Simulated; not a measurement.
Nb(vinyl)4 (C₈H₁₂Nb). Charge 0, multiplicity 2. Geometry PBE0-D4/def2-SVP.

```tsv
atom	x (Å)	y (Å)	z (Å)
Nb1	-0.0441	0.0071	-0.0269
C2	-0.5265	1.3956	1.4785
C3	0.1946	2.5181	1.6734
H4	-1.3940	1.2217	2.1364
H5	1.0718	2.7650	1.0613
H6	-0.0557	3.2562	2.4472
C7	0.9394	0.9747	-1.6084
C8	0.9269	2.2953	-1.8806
H9	1.4867	0.3177	-2.3078
H10	0.4066	3.0184	-1.2404
H11	1.4396	2.7225	-2.7524
C12	-1.7961	-0.9120	-0.7408
C13	-2.2710	-2.0653	-0.2289
H14	-2.3708	-0.4351	-1.5523
H15	-1.7578	-2.6019	0.5796
H16	-3.1909	-2.5411	-0.5944
C17	1.2526	-1.4368	0.7740
C18	1.2242	-2.7606	0.5185
H19	2.0456	-1.0655	1.4467
H20	0.4735	-3.2126	-0.1416
H21	1.9455	-3.4615	0.9590
```

In the def2 sets Nb takes a core potential; there is no spin–orbit coupling.

**Question.** Estimate the α-spin orbital energies around the gap (eV) with PBE-D4/def2-SVP, r2SCANh-D4/def2-TZVP, PBE0-D4/def2-SVP, PBE0-D4/def2-TZVP, BHLYP-D4/def2-TZVP.

**Answer.** 
```json
{"orbital": "HOMO−9", "PBE-D4/def2-SVP": "-9.36", "r2SCANh-D4/def2-TZVP": "-10.38", "PBE0-D4/def2-SVP": "-10.97", "PBE0-D4/def2-TZVP": "-11.00", "BHLYP-D4/def2-TZVP": "-12.51"}
{"orbital": "HOMO−8", "PBE-D4/def2-SVP": "-7.35", "r2SCANh-D4/def2-TZVP": "-8.16", "PBE0-D4/def2-SVP": "-8.66", "PBE0-D4/def2-TZVP": "-8.69", "BHLYP-D4/def2-TZVP": "-9.79"}
{"orbital": "HOMO−7", "PBE-D4/def2-SVP": "-7.19", "r2SCANh-D4/def2-TZVP": "-7.98", "PBE0-D4/def2-SVP": "-8.47", "PBE0-D4/def2-TZVP": "-8.49", "BHLYP-D4/def2-TZVP": "-9.64"}
{"orbital": "HOMO−6", "PBE-D4/def2-SVP": "-7.18", "r2SCANh-D4/def2-TZVP": "-7.97", "PBE0-D4/def2-SVP": "-8.47", "PBE0-D4/def2-TZVP": "-8.49", "BHLYP-D4/def2-TZVP": "-9.64"}
{"orbital": "HOMO−5", "PBE-D4/def2-SVP": "-6.83", "r2SCANh-D4/def2-TZVP": "-7.57", "PBE0-D4/def2-SVP": "-8.09", "PBE0-D4/def2-TZVP": "-8.11", "BHLYP-D4/def2-TZVP": "-9.28"}
{"orbital": "HOMO−4", "PBE-D4/def2-SVP": "-6.71", "r2SCANh-D4/def2-TZVP": "-7.43", "PBE0-D4/def2-SVP": "-7.88", "PBE0-D4/def2-TZVP": "-7.91", "BHLYP-D4/def2-TZVP": "-9.01"}
{"orbital": "HOMO−3", "PBE-D4/def2-SVP": "-6.51", "r2SCANh-D4/def2-TZVP": "-7.26", "PBE0-D4/def2-SVP": "-7.81", "PBE0-D4/def2-TZVP": "-7.83", "BHLYP-D4/def2-TZVP": "-8.84"}
{"orbital": "HOMO−2", "PBE-D4/def2-SVP": "-6.48", "r2SCANh-D4/def2-TZVP": "-7.24", "PBE0-D4/def2-SVP": "-7.71", "PBE0-D4/def2-TZVP": "-7.74", "BHLYP-D4/def2-TZVP": "-8.75"}
{"orbital": "HOMO−1", "PBE-D4/def2-SVP": "-6.48", "r2SCANh-D4/def2-TZVP": "-7.23", "PBE0-D4/def2-SVP": "-7.71", "PBE0-D4/def2-TZVP": "-7.73", "BHLYP-D4/def2-TZVP": "-8.73"}
{"orbital": "HOMO", "PBE-D4/def2-SVP": "-3.82", "r2SCANh-D4/def2-TZVP": "-4.51", "PBE0-D4/def2-SVP": "-4.86", "PBE0-D4/def2-TZVP": "-4.91", "BHLYP-D4/def2-TZVP": "-5.92"}
{"orbital": "LUMO", "PBE-D4/def2-SVP": "-3.33", "r2SCANh-D4/def2-TZVP": "-2.89", "PBE0-D4/def2-SVP": "-2.35", "PBE0-D4/def2-TZVP": "-2.39", "BHLYP-D4/def2-TZVP": "-1.18"}
{"orbital": "LUMO+1", "PBE-D4/def2-SVP": "-1.97", "r2SCANh-D4/def2-TZVP": "-1.73", "PBE0-D4/def2-SVP": "-1.21", "PBE0-D4/def2-TZVP": "-1.31", "BHLYP-D4/def2-TZVP": "-0.38"}
{"orbital": "LUMO+2", "PBE-D4/def2-SVP": "-1.95", "r2SCANh-D4/def2-TZVP": "-1.71", "PBE0-D4/def2-SVP": "-1.19", "PBE0-D4/def2-TZVP": "-1.29", "BHLYP-D4/def2-TZVP": "-0.36"}
{"orbital": "LUMO+3", "PBE-D4/def2-SVP": "-1.38", "r2SCANh-D4/def2-TZVP": "-1.00", "PBE0-D4/def2-SVP": "-0.60", "PBE0-D4/def2-TZVP": "-0.69", "BHLYP-D4/def2-TZVP": "0.16"}
{"orbital": "LUMO+4", "PBE-D4/def2-SVP": "-0.52", "r2SCANh-D4/def2-TZVP": "-0.03", "PBE0-D4/def2-SVP": "0.57", "PBE0-D4/def2-TZVP": "0.39", "BHLYP-D4/def2-TZVP": "1.27"}
{"orbital": "LUMO+5", "PBE-D4/def2-SVP": "0.39", "r2SCANh-D4/def2-TZVP": "0.88", "PBE0-D4/def2-SVP": "1.07", "PBE0-D4/def2-TZVP": "0.80", "BHLYP-D4/def2-TZVP": "1.47"}
{"orbital": "β HOMO", "PBE-D4/def2-SVP": "-6.38", "r2SCANh-D4/def2-TZVP": "-7.09", "PBE0-D4/def2-SVP": "-7.56", "PBE0-D4/def2-TZVP": "-7.59", "BHLYP-D4/def2-TZVP": "-8.52"}
{"orbital": "β LUMO", "PBE-D4/def2-SVP": "-3.09", "r2SCANh-D4/def2-TZVP": "-2.54", "PBE0-D4/def2-SVP": "-2.13", "PBE0-D4/def2-TZVP": "-2.21", "BHLYP-D4/def2-TZVP": "-1.13"}
```

Wall time of the runs with 21 atoms in the input: PBE-D4/def2-SVP single point, 6 s; PBE0-D4/def2-SVP single point, 16 s; PBE0-D4/def2-TZVP single point, 43 s; r2SCANh-D4/def2-TZVP single point, 48 s; BHLYP-D4/def2-TZVP single point, 2.1 min. They ran on 4 threads of Arm Neoverse V2. Launch command: `dft run in.yaml --threads 4 --pin off --events-out ev --progress --plain --max-ram 6963MiB`. This isn't a like-for-like benchmark. The hosts were shared, and the program was a development build.
